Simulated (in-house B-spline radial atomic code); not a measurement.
Whole-atom quantities along the 7-electron series, configuration [He] 2s2 2p3. Computed with an all-electron radial atomic-structure program (B-spline basis): non-relativistic Hartree-Fock, average of the configuration, point nuclei.

For ions that NIST doesn't list, the configuration is carried over from the isoelectronic series.

This level leaves out relativity, spin-orbit splitting included, which matters for heavy ions.

```csv
ion,Z,E/Z² (Eh),Σ<r²> (bohr²),n(0)/Z³ (bohr⁻³),Lamb diamagnetic shielding (ppm),repulsion over attraction
Mt102+,109,-1.5852,0.015949,0.70693,6210.26,0.012267
Ds103+,110,?,?,?,?,?
Rg104+,111,-1.5859,0.015365,0.70709,6325.63,0.012048
Cn105+,112,-1.5863,0.015084,0.70717,6383.32,0.011942
Fl107+,114,-1.5869,0.014547,0.70733,6498.7,0.011734
Mc108+,115,-1.5873,0.014289,0.7074,6556.39,0.011633
Lv109+,116,?,?,?,?,?
Ts110+,117,-1.5879,0.013793,0.70755,6671.77,0.011436
Og111+,118,-1.5882,0.013554,0.70762,6729.46,0.01134
```

**Question.** Fill in the row of Ds103+.

**Answer.** E/Z² (Eh): -1.5856; Σ<r²> (bohr²): 0.015652; n(0)/Z³ (bohr⁻³): 0.70701; Lamb diamagnetic shielding (ppm): 6267.95; repulsion over attraction: 0.012157.

**Question.** Fill in the row of Lv109+.

**Answer.** E/Z² (Eh): -1.5876; Σ<r²> (bohr²): 0.014037; n(0)/Z³ (bohr⁻³): 0.70748; Lamb diamagnetic shielding (ppm): 6614.08; repulsion over attraction: 0.011534.

**Question.** With what power of Z does the column «Σ<r²> (bohr²)» change over this range?

**Answer.** A fit of the logarithm of its size against log Z from Z = 109 to 118 has slope -2.05. Unscreened non-relativistic hydrogenic orbitals would give -2.

Time and hardware: 9 timed runs behind this took 0.02 to 0.04 s of wall time each (median 0.03 s), on one thread (processor not recorded).
